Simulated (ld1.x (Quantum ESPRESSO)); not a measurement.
## lawrencium: one change to an ultrasoft potential, before and after

ld1.x (Quantum ESPRESSO) 7.5 input, shortened:

```
&input
   title='Lr', zed=103., rel=1, dft='PBE', iswitch=3,
   config='[Rn] 5f14 6d0.5 7s1.5 7p1'
 /
 &inputp
   pseudotype=3, tm=.true., lloc=-1, rcloc=4.05,
   nlcc=.false.,
   which_augfun='PSQ', rmatch_augfun_nc=.true.
 /
8
7S  1  0   1.50   0.00  2.85  3.50  0.0
7S  1  0   0.00   1.75  2.85  3.50  0.0
7P  2  1   1.00   0.00  3.20  4.25  0.0
7P  2  1   0.00   0.75  3.20  4.25  0.0
6D  3  2   0.50   0.00  2.05  2.55  0.0
6D  3  2   0.00   4.65  2.05  2.55  0.0
5F  4  3  14.00   0.00  0.70  0.90  0.0
5F  4  3   0.00   1.40  0.70  0.90  0.0
 &test
   configts(1)='5f14 6d0.5 7s1.5 7p1'
 /
```

Change: core correction a·sin(br)/r model core inside 0.96 bohr.

Cutoffs: the cutoffs (Ry, on a coarse ladder) from which the occupation-weighted sum of valence levels, in a spherical-Bessel basis at the reference potential, stays within 10 and 1 mRy of its value at 400 Ry; they do not see the model core or the augmentation charge, which bear on the density cutoff. Errors are all-electron minus pseudo energies relative to the spin-unpolarised reference configuration.

**Question.** What does the change do?

**Answer.** Of the 7 tests that both files solve, the error grows in 4 and shrinks in 3 by more than 15 % and 0.3 meV (median size 4.7 → 7.3 meV); neither file shows a bound ghost. A model core, the more so a compact one, raises the density cutoff, which this test does not measure.

```csv
quantity,base,changed
"cutoff, loose",260 Ry,260 Ry
"cutoff, tight",over 300 Ry,over 300 Ry
bound ghosts,none,none
"error for 5f14 6d0 7s2 7p1, meV [ΔE -1.82 eV]",+4.7,-1.0
"error for 5f14 6d0 7s2 7p0, meV [ΔE 2.04 eV]",+1.1,-7.3
"error for 5f14 6d0 7s1 7p0, meV [ΔE 16.86 eV]",+30,-50
"error for 5f14 6d0 7s0 7p0, meV [ΔE 38.76 eV]",+295,-175
"error for 5f14 6d1 7s1 7p1, meV [ΔE 1.85 eV]",-1.5,-6.5
"error for 5f14 6d0 7s0 7p3, meV [ΔE 8.23 eV]",+86,-56
"error for 5f14 6d0 7s2 7p0.5, meV [ΔE -0.40 eV]",+2.4,-2.8
s: phases at 4.58 bohr within 0.05 rad from the reference energy up to (Ry; the scan ends near 5),3.5,3.5
p: phases at 4.58 bohr within 0.05 rad from the reference energy up to (Ry; the scan ends near 5),1.6,1.6
d: phases at 4.58 bohr within 0.05 rad from the reference energy up to (Ry; the scan ends near 5),0.4,0.4
f: phases at 4.58 bohr within 0.05 rad from the reference energy up to (Ry; the scan ends near 5),2.3,2.3
lowest overlap eigenvalue by channel,"s 0.60, p 0.56, d 0.87, f 1.00","s 0.60, p 0.56, d 0.87, f 1.00"
```

Time and hardware: two timed runs behind this took 2.7 s of wall time each, on one thread (processor not recorded).
